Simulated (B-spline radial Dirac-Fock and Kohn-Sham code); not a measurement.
# Cf⁹¹⁺: scattering cross sections and density moments

System: californium as Cf⁹¹⁺ in the configuration [He] 2s2 2p3.

These are calculated numbers from a B-spline atomic structure program; the model is Dirac-Fock orbitals of the configuration average with a finite nucleus.

* Sum of ⟨r⟩: 0.2650 bohr
* Sum of ⟨r²⟩: 0.01463 bohr²
* Sum of ⟨1/r⟩: 435.41 per bohr
* Langevin diamagnetic susceptibility: -0.0116 × 10⁻⁶ cm³/mol
* Lamb shielding (α²/3)Σ⟨1/r⟩: 7729 ppm

Coherent scattering is the Thomson cross section weighted by f₀², without anomalous dispersion; incoherent scattering is Klein-Nishina weighted by S. The Lamb formula is the non-relativistic shielding expression. Electron correlation is left out. A dash stands where the photon energy is too low for the impulse approximation behind that column.

| hν (keV) | coherent (b) | incoherent (b) | incoherent per electron (b) |
| --- | --- | --- | --- |
| 5 | 32.52 | – | – |
| 8.0478 | 32.39 | – | – |
| 17.4793 | 31.63 | – | – |
| 20 | 31.34 | – | – |
| 100 | 15.94 | – | – |
| 200 | 6.833 | – | – |
| 500 | 1.783 | 1.642 | 0.235 |
| 1000 | 0.5360 | 1.346 | 0.192 |

Incoherent scattering overtakes coherent scattering between 500 and 1000 keV.
